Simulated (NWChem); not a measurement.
```csv
,SMILES,formula,geometry optimised at
A,CC(F)F,C2H4F2,PBE0/def2-SVP
B,N#P,PN,PBE0/def2-SVP
C,[GeH3][CH3],CH6Ge,PBE0/def2-SVP
D,CC(C)(C)Cl,C4H9Cl,PBE0/def2-SVP
```

Question: Rank by dipole moment, lowest first, as NWChem gives it at B3LYP/STO-3G.

Answer: C (0.14 D), A (1.10 D), B (1.95 D), D (2.47 D)
